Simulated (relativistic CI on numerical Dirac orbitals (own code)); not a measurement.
Calculated at this level of theory: Dirac-Coulomb-Breit CI, orbitals from a KLI potential per configuration, model QED (radiative potential, 1s self-energy scaled to tabulated hydrogen-like ionisation energies), unscaled Slater integrals (own radial code, finite nucleus).

Configuration list (outside the closed core [Ar] 3d10): 4s2 4p6 4d2, 4s2 4p6 4d 4f, 4s2 4p5 4d3, 4s2 4p5 4d2 4f, 4s 4p6 4d3, 4s 4p6 4d2 4f, 4s2 4p6 4f 5s, 4s2 4p6 4d 5s, 4s2 4p6 4d 5p, 4s2 4p6 4d 5d, 4p6 4d3 4f, 4s2 4p5 4d2 5s, 4s2 4p6 4d 5f, 4s 4p6 4d 4f 5s, 4s2 4p6 4d 5g, 4s2 4p6 5s 5p, 4s2 4p5 4d2 5d, 4s 4p6 4d2 5s, 4s2 4p6 4d 6s, 4s2 4p6 4d 6d, 4s2 4p6 4f2, 4s2 4p5 4f3, 4s 4p6 4f3, 4p6 4d4, 4p5 4d5, 4p5 4d4 4f, 4s2 4p6 4f 5p, 4s2 4p5 4f2 5p, 4s 4p6 4f2 5p, 4s2 4p6 5s2, 4s2 4p5 4f 5s2, 4s 4p6 4f 5s2, 4s2 4p6 5p2, 4s2 4p5 4f 5p2, 4s 4p6 4f 5p2, 4p6 4d3 5s, 4p5 4d4 5s, 4p5 4d3 4f 5s, 4s 4p6 4d 5s2, 4s 4p5 4d 4f 5s2, 4p6 4d 4f 5s2. Double excitations out of closed p, d and f shells are left out; levels of such configurations are missing from the list, as are those of other unlisted configurations, and high levels can miss mixing partners. These lack a partner that the ground configuration has and come out too high: 4s2 4p5 4d2 5s, 4s2 4p5 4d2 5d, 4s 4p6 4d2 5s.

At this charge energies of transitions that change n are usually good to better than 1 %, and those within a shell (Δn = 0) to a few per cent.

Outline of the computed level scheme of Th LIII. Lowest level of each configuration: 4s2 4p6 4d2 3F_2 at 0.000 eV; 4s2 4p5 4d3 3D°_2 at 219.689 eV; 4s2 4p6 4d 4f 3H°_4 at 312.228 eV.

Some strong electric-dipole decays among the lowest 45 levels: 4s2 4p5 4d3 3D°_1 → 4s2 4p6 4d2 3F_2 (8.2e+11 s⁻¹); 4s2 4p5 4d3 3D°_1 → 4s2 4p6 4d2 3F_2 (7.5e+11 s⁻¹); 4s2 4p5 4d3 3F°_2 → 4s2 4p6 4d2 3F_2 (4.8e+11 s⁻¹); 4s2 4p5 4d3 3D°_1 → 4s2 4p6 4d2 3P_0 (3.9e+11 s⁻¹); 4s2 4p5 4d3 3G°_3 → 4s2 4p6 4d2 3F_2 (3.5e+11 s⁻¹); 4s2 4p5 4d3 3P°_2 → 4s2 4p6 4d2 3F_2 (8.9e+10 s⁻¹); 4s2 4p5 4d3 3D°_1 → 4s2 4p6 4d2 3P_0 (8.6e+10 s⁻¹); 4s2 4p5 4d3 3D°_2 → 4s2 4p6 4d2 3F_2 (1.8e+10 s⁻¹).

LS names give the leading component of a level, which can be under half, so a name can repeat, a term be missing and a line seem to break the LS rules.

The run behind this took 15 s of wall time on one thread of Arm Neoverse V2. The host was shared, so the time is rough.
